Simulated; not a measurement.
Reaction (redistribution): `[F][SnH2][F]` + `CS[Si]O` → `C[S][SnH]([F])[F]` + `O[SiH]`

Program: an electronic-structure code. Geometries: PBE0-D4/def2-TZVP. ΔE: electronic, gas phase. CCSD(T)/CBS is the MP2 limit (def2-TZVPP, def2-QZVPP) plus CCSD(T) − MP2 in def2-TZVPP, frozen cores. This one scheme is used for every species. Functionals use def2-TZVPP. B3LYP here is the variant with VWN-RPA as its local correlation; programs differ in this. def2 core potentials past Kr. For Sn outer-core shells are correlated without core-valence functions, which leaves a few kJ/mol of doubt a bond. One conformer a species, not always the lowest.

```tsv
level	ΔE (kJ/mol)	difference from CCSD(T)/CBS
r2SCAN-D4	63.9	11.5
B3LYP-D4	57.9	5.5
ωB97M-V	59.5	7.1
B2PLYP	58.3	5.9
B3LYP	59.1	6.7
CCSD(T)/def2-TZVPP	54.9	2.5
HF/def2-QZVPP	50.2	-2.2
SCS-MP2/def2-QZVPP	52.7	0.3
MP2/CBS(def2)	55.4	3.0
CCSD/CBS(def2)	50.7	-1.7
CCSD(T)/CBS	52.4	0
```

Largest T1 diagnostic among the species: 0.016.

In def2-TZVPP, CCSD(T) changes the Hartree–Fock value by +4.0 kJ/mol (the triples alone add +1.7 kJ/mol) and MP2 changes it by +7.0 kJ/mol.

CCSD(T)/CBS has its own doubt, a few kJ/mol and more with outer-core shells, so smaller differences from it don't rank the levels.

Wall-clock times of runs on species here: CCSD(T)/def2-QZVPP single point (2 runs), 8.5 to 31 s each. They ran on 2 to 4 threads of AMD EPYC 7R13 or Arm Neoverse V2, plus one NVIDIA H100 GPU for one of the runs. Shared hosts and GPUs; development build.
